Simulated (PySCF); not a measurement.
AtS₄⁻: from structure and modes to constants

These are results of PySCF, B3LYP, basis At def2-SVPD with ECP60, S def2-SVPD (scalar-relativistic core potentials, no spin–orbit coupling, density fitting), not measurements.

The singlet minimum has Td symmetry. Masses (u): At 209.98713, S 31.97207.

```xyz
5
charge -1 multiplicity 1, angstrom
At    0.0000    0.0000    0.0000
S     1.4197    1.4197   -1.4197
S     1.4197   -1.4197    1.4197
S    -1.4197   -1.4197   -1.4197
S    -1.4197    1.4197    1.4197
```

Harmonic wavenumbers (cm⁻¹): 100.8 (e, ×2), 124.1 (t2, ×3), 312.7 (t2, ×3), 316.0 (a1, ×1).

Find the principal moments of inertia and the rotational constants. What kind of rotor is it?

About the centre of mass I = 515.56, 515.56, 515.56 u Å². With B = 16.8576/I this gives 0.0327, 0.0327, 0.0327 cm⁻¹. The molecule is a spherical top.

What is the harmonic zero-point energy?

Half the sum of all 9 wavenumbers, 1828/2 = 914 cm⁻¹, which is 10.9 kJ/mol (1 cm⁻¹ = 0.0119627 kJ/mol).

Find the vibrational entropy and heat capacity at 298.15 K.

With u = 1.43878 ω/T, each mode gives S = R[u/(eᵘ−1) − ln(1−e⁻ᵘ)] and C = R u² eᵘ/(eᵘ−1)².
```json
{"ω (cm⁻¹)": "100.8 (×2)", "u": "0.486", "S (J/(mol K))": "14.39", "C (J/(mol K))": "8.15"}
{"ω (cm⁻¹)": "124.1 (×3)", "u": "0.599", "S (J/(mol K))": "12.70", "C (J/(mol K))": "8.07"}
{"ω (cm⁻¹)": "312.7 (×3)", "u": "1.509", "S (J/(mol K))": "5.64", "C (J/(mol K))": "6.90"}
{"ω (cm⁻¹)": "316.0", "u": "1.525", "S (J/(mol K))": "5.57", "C (J/(mol K))": "6.87"}
```
The sums over all modes are S = 89.4 and C = 68.1 J/(mol K); the softest mode gives 16 % of the entropy (each member, where degenerate).

Give the standard entropy (298.15 K, 1 bar) by its translational, rotational, vibrational and spin parts, and Cp.

Sackur–Tetrode with M = 337.88 u gives 181.5; rotation with symmetry number 12 gives 105.8; vibration 89.4; spin R ln 1 = 0.0. The total is 376.6 J/(mol K), and Cp = 4 R + 68.1 = 101.4 J/(mol K).

Other isomers or separated fragments may lie lower. Spin–orbit coupling, left out here, can matter for elements this heavy.

Cost: the PySCF run behind this (5 atoms in its input) took 38 s on 4 threads of Arm Neoverse V2. The host was shared with other jobs.
